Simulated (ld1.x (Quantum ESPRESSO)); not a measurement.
Zr: PAW pseudisation with PBE, scalar-relativistic reference atom.

* Element: zirconium
* Generator: ld1.x (Quantum ESPRESSO) 7.5
* Type: PAW
* Functional: PBE
* Relativity: scalar-relativistic
* Frozen core: [Kr]
* Valence charge: 4
* Reference configuration: 4d2 5s2 5p0
* Partial waves: 5s (bound): rcut 1.70, rcutus 2.40 bohr; 5s channel at 1 Ry: rcut 1.70, rcutus 2.40 bohr; 5p (bound, empty): rcut 3.05, rcutus 3.55 bohr; 5p channel at 0.55 Ry: rcut 3.05, rcutus 3.55 bohr; 4d (bound): rcut 1.60, rcutus 2.00 bohr; 4d channel at 3.1 Ry: rcut 1.60, rcutus 2.00 bohr
* Local potential: all-electron potential smoothed inside 2.35 bohr (lloc = -2)
* Core correction: Bessel-smoothed model core, default radius (core density twice the valence density)
* Augmentation charge: BESSEL, radius 1.60 bohr

All-electron outer shells of the reference configuration (PBE, scalar-relativistic, ld1.x):

```csv
shell,level (eV),outermost node (bohr),outermost maximum (bohr)
4s,-54.50,0.55,1.08
4p,-32.46,0.56,1.17
5s,-4.44,1.47,3.15
4d,-3.60,0.58,1.59
5p,-1.47,1.70,4.15
```

Task: Is a potential produced?

Result: No. ld1.x (Quantum ESPRESSO) 7.5 stopped with "run_pseudo: Errors in PS-KS equation": the pseudo-atom solver did not find the valence states with the expected number of nodes, which is the usual sign of a ghost state. Before that it printed "Warning: n=1, l=0 expected 0 nodes, found 1".

The run behind this lasted 0.98 s of wall time on one thread (processor not recorded).
